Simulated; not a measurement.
Values are calculated unless marked as measured or tabulated.
Species: Ra7+. Configuration: [Hg] 6p1 (the NIST ground configuration). Code: a radial shooting solver on a logarithmic mesh with Libxc functionals. Model: scalar-relativistic Kohn-Sham, PBE, spin-polarised, spherical densities, finite nucleus; open shells are filled with parallel spins first (spin-orbit coupling, left out, can overturn this in heavy ions); Fermi nuclear charge, rms radius 5.7211 fm.

Normalised radial functions P(r) = r R(r), r in bohr:

| r | 5d down | 6s up |
|---|---|---|
| 0.001022 | 0.0000 | 0.0597 |
| 0.00118 | 0.0000 | 0.0656 |
| 0.001363 | 0.0000 | 0.0718 |
| 0.001586 | 0.0001 | 0.0787 |
| 0.001832 | 0.0001 | 0.0855 |
| 0.002116 | 0.0001 | 0.0925 |
| 0.002443 | 0.0002 | 0.0995 |
| 0.002844 | 0.0003 | 0.1066 |
| 0.003285 | 0.0005 | 0.1130 |
| 0.003794 | 0.0007 | 0.1186 |
| 0.004381 | 0.0010 | 0.1230 |
| 0.0051 | 0.0015 | 0.1258 |
| 0.00589 | 0.0021 | 0.1261 |
| 0.006803 | 0.0031 | 0.1235 |
| 0.007856 | 0.0045 | 0.1172 |
| 0.009146 | 0.0067 | 0.1057 |
| 0.01056 | 0.0096 | 0.0895 |
| 0.0122 | 0.0138 | 0.0675 |
| 0.01409 | 0.0197 | 0.0395 |
| 0.01627 | 0.0280 | 0.0057 |
| 0.01894 | 0.0400 | -0.0351 |
| 0.02187 | 0.0556 | -0.0767 |
| 0.02526 | 0.0764 | -0.1181 |
| 0.02918 | 0.1034 | -0.1547 |
| 0.03397 | 0.1397 | -0.1822 |
| 0.03923 | 0.1822 | -0.1912 |
| 0.0453 | 0.2320 | -0.1776 |
| 0.05232 | 0.2874 | -0.1374 |
| 0.06091 | 0.3473 | -0.0656 |
| 0.07034 | 0.3983 | 0.0245 |
| 0.08123 | 0.4338 | 0.1231 |
| 0.09382 | 0.4413 | 0.2107 |
| 0.1092 | 0.4046 | 0.2652 |
| 0.1261 | 0.3162 | 0.2576 |
| 0.1457 | 0.1719 | 0.1805 |
| 0.1682 | -0.0205 | 0.0406 |
| 0.1958 | -0.2504 | -0.1423 |
| 0.2262 | -0.4543 | -0.2968 |
| 0.2612 | -0.5975 | -0.3759 |
| 0.3017 | -0.6355 | -0.3375 |
| 0.3484 | -0.5399 | -0.1741 |
| 0.4056 | -0.2934 | 0.0917 |
| 0.4684 | 0.0452 | 0.3516 |
| 0.541 | 0.4269 | 0.5264 |
| 0.6247 | 0.7810 | 0.5435 |
| 0.7273 | 1.0529 | 0.3623 |
| 0.8399 | 1.1701 | 0.0378 |
| 0.97 | 1.1433 | -0.3501 |
| 1.12 | 0.9993 | -0.6992 |
| 1.304 | 0.7733 | -0.9328 |
| 1.506 | 0.5435 | -0.9846 |
| 1.739 | 0.3410 | -0.8829 |
| 2.009 | 0.1889 | -0.6813 |
| 2.339 | 0.0870 | -0.4400 |
| 2.701 | 0.0354 | -0.2473 |
| 3.119 | 0.0119 | -0.1168 |
| 3.602 | 0.0032 | -0.0452 |
| 4.194 | 0.0006 | -0.0130 |
| 4.843 | 0.0001 | -0.0031 |
| 5.593 | 0.0000 | -0.0005 |

5d down: eigenvalue -147.98 eV, 2 radial nodes at r = 0.166, 0.460 bohr, <r> = 0.977 bohr, 90 % of the charge inside 1.42 bohr. 6s up: eigenvalue -108.22 eV, 5 radial nodes at r = 0.0166, 0.0678, 0.174, 0.386, 0.852 bohr, <r> = 1.55 bohr, 90 % of the charge inside 2.17 bohr.

Timing: the run behind this took 0.32 s of wall time on one thread (processor not recorded).
